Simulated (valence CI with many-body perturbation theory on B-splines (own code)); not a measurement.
**Questions on Hs75+**

Calculated by relativistic CI+MBPT: five valence electrons over a frozen Dirac-Fock core [Ar] 3d10, a basis of 9 s, 9 p, 8 d, 6 f, 3 g, 1 h functions for each j, with the one-electron correlation potential Σ1 (screened to all orders), the two-electron term Σ2, the three-electron term Σ3, Breit, model QED; selected single and double excitations, second order for the rest, scaled by the run's own slope (own B-spline code, finite nucleus).

No measured spectrum was set against this ion. As an estimate, large intervals hold to a few tenths of a per cent, small ones and those within an open d or f shell to about a per cent. Among the levels kept, up to 710 cm⁻¹ of a level comes from second order outside the variational space, and about a tenth of that is noise between levels of different J, which matters for small intervals.

Levels are named by their leading jj configuration (3d3/2^4 stands for four electrons in 3d with j = 3/2), which in mixed levels can hold well under half, so a name can repeat and another be missing.

Rates and lifetimes use the calculated energies. Strong lines usually hold to 10 to 20 %, long lifetimes can be off by a factor of two.

Question: What is the ground level?

Answer: (4s^2 4p1/2^2 4p3/2) J=3/2, composition 49 % 4s²4p³ ²P° + 28 % 4s²4p³ ²D° + 23 % 4s²4p³ ⁴S°, g = 1.327.

Question: Name the longest-lived excited levels whose lifetime is computed, and their main decay.

Answer: (4s^2 4p1/2 4p3/2 4d5/2) J=9/2 at 87.167 Ry lives 1.04 ns, mostly by E1 to (4s^2 4p1/2^2 4f7/2) J=7/2; (4s^2 4p1/2 4p3/2^2) J=1/2 at 56.924 Ry lives 389 ps, mostly by M1 to (4s^2 4p1/2^2 4p3/2) J=3/2; (4s^2 4p1/2 4p3/2^2) J=3/2 at 55.425 Ry lives 262 ps, mostly by M1 to (4s^2 4p1/2^2 4p3/2) J=3/2.

Question: What is the ionisation energy?

Answer: 5977.5 eV; NIST lists 5980 ± 100 eV (theoretical).

Question: Among levels below 96.302 Ry, which E1 lines absorb most strongly from the ground level?

Answer: to (4s^2 4p1/2 4p3/2 4d3/2) J=5/2 at 1.160 nm, f = 0.935; to (4s^2 4p1/2 4p3/2 4d3/2) J=3/2 at 1.155 nm, f = 0.923; to (4s 4p1/2^2 4p3/2^2) J=3/2 at 1.261 nm, f = 0.387.

Question: How well does LS coupling describe the low levels?

Answer: Among the lowest 20 levels the leading LS term, summed over configurations, holds 55 % on average. For single configurations the figures are 54 % in LS and 97 % in jj coupling. Terms mix most in the J = 5/2 level at 32.183 Ry, where the leading one holds 36 %.

Question: Where does the other parity begin?

Answer: At (4s^2 4p1/2^2 4d3/2) J=3/2, 20.770 Ry.

Question: What are the static dipole polarisabilities of the lowest levels?

Answer: (4s^2 4p1/2^2 4p3/2) J=3/2 0.00381 (tensor 0.00013) bohr³, of which the core gives 0.000322.

Run time: the calculation behind this took 54 s of wall time on one thread of Arm Neoverse V2. The host was shared with other jobs.
